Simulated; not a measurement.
Neutral magnesium, 12 electrons, occupied as [He] 2s2 2p5.5 3s2 3p0.5 (fractional occupations, a model configuration).

All-electron calculation, Dirac Kohn-Sham, PBEsol, spin-unpolarised, spherical densities, finite nucleus; open shells are shared between the two j in proportion to 2j + 1; Fermi nuclear charge, rms radius 3.057 fm. Program: a radial shooting solver on a logarithmic mesh with Libxc functionals.

Energy parts (eV):
| part | energy |
|---|---|
| total | -5413.445 |
| kinetic | 5420.153 |
| electron-nucleus | -12926.268 |
| Hartree | 2516.003 |
| exchange-correlation | -423.333 |

Orbitals (lengths in bohr, moments of r in powers of bohr; r(max) is where P^2 peaks):
orbital      occ.  eigenvalue (eV)   r(max)
1s1/2           2        -1267.978  0.08519
2s1/2           2         -87.6618   0.5436
2p1/2     1.83333         -54.9653   0.4713
2p3/2     3.66667         -54.6628   0.4728
3s1/2           2          -6.0517    2.350
3p1/2    0.166667          -2.0518    3.040
3p3/2    0.333333          -2.0418    3.046

The highest occupied level is 3p3/2 at -2.042 eV. The density falls to 0.001 e/bohr^3 at r = 4.60 bohr. The electron density at the nucleus is 1159 e/bohr^3.

Timing: the calculation behind this needed 0.1 s (wall time) on one thread (processor not recorded).
